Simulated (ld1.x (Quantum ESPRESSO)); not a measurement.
PBEsol PAW dataset for thallium (Tl), scalar-relativistic all-electron reference.

```
Element                 : Tl (Z = 81)
Generator               : ld1.x (Quantum ESPRESSO) 7.5
Type                    : PAW
Functional              : PBEsol
Relativity              : scalar-relativistic
Frozen core             : [Xe] 4f14
Valence charge          : 13
Reference configuration : 5d10 6s2 6p0 (charge +1)
Partial waves           : 6s (bound): rcut 1.75, rcutus 1.90 bohr; 6s channel at 2.3 Ry: rcut 1.75, rcutus 1.90 bohr; 6p (bound, empty): rcut 1.85, rcutus 2.45 bohr; 6p channel at -0.05 Ry: rcut 1.85, rcutus 2.45 bohr; 5d (bound): rcut 1.65, rcutus 1.90 bohr; 5d channel at -0.1 Ry: rcut 1.65, rcutus 1.90 bohr
Local potential         : all-electron potential smoothed inside 1.80 bohr (lloc = -1)
Core correction         : a·sin(br)/r model core inside 1.95 bohr
Augmentation charge     : BESSEL, radius 1.15 bohr
```

All-electron outer shells of the reference configuration (PBEsol, scalar-relativistic, ld1.x):

```csv
shell,level (eV),outermost node (bohr),outermost maximum (bohr)
4f,-121.39,–,0.36
5p,-83.41,0.50,0.90
5d,-22.78,0.53,1.11
6s,-16.38,1.04,2.05
6p,-8.16,1.22,2.70
```

Q: Does the generator finish with these settings?

A: No. ld1.x (Quantum ESPRESSO) 7.5 stopped with "run_pseudo: Errors in PS-KS equation": the pseudo-atom solver did not find the valence states with the expected number of nodes, which is the usual sign of a ghost state. Before that it printed "Warning: n=1, l=0 expected 0 nodes, found 1".

The run behind this lasted 0.78 s of wall time on one thread (processor not recorded).
